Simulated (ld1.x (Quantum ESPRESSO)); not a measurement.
## U (Z = 92): ultrasoft pseudisation with LDA (PZ), scalar-relativistic reference atom.

uranium (U), ultrasoft, made with ld1.x (Quantum ESPRESSO) 7.5 (LDA (PZ), scalar-relativistic). Core [Rn], reference 5f3 6d1 7s1.5 7p0.5. Waves: 7s (bound): rcut 3.40, rcutus 3.55 bohr; 7s channel at 0.85 Ry: rcut 3.40, rcutus 3.55 bohr; 7p (bound): rcut 3.65, rcutus 4.00 bohr; 7p channel at 4.3 Ry: rcut 3.65, rcutus 4.00 bohr; 6d (bound): rcut 2.70, rcutus 3.15 bohr; 6d channel at 3.5 Ry: rcut 2.70, rcutus 3.15 bohr; 5f (bound): rcut 1.60, rcutus 2.15 bohr; 5f channel at 3.5 Ry: rcut 1.60, rcutus 2.15 bohr. Local part: all-electron potential smoothed inside 1.65 bohr (lloc = -2). Core correction: Bessel-smoothed model core, default radius (core density twice the valence density). Augmentation charge: built from norm-conserving waves at rcut, not smoothed further.

All-electron outer shells of the reference configuration (LDA (PZ), scalar-relativistic, ld1.x):

| shell | level (eV) | outermost node (bohr) | outermost maximum (bohr) |
| --- | --- | --- | --- |
| 6s | -48.81 | 0.78 | 1.35 |
| 6p | -24.08 | 0.89 | 1.61 |
| 7s | -4.86 | 1.75 | 3.42 |
| 5f | -4.19 | 0.44 | 1.07 |
| 6d | -3.04 | 1.07 | 2.41 |
| 7p | -1.58 | 2.21 | 4.91 |

Task: Does this generation succeed?

Result: No. ld1.x (Quantum ESPRESSO) 7.5 stopped with "chargeps: negative rho": the pseudo-density turned negative during the self-consistent test, most likely because a state had been found with a wrong node count and its wave set to zero before. Before that it printed "Warning: n=1, l=0 expected 0 nodes, found 1".

The calculation behind this lasted 0.81 s of wall time on one thread (processor not recorded).
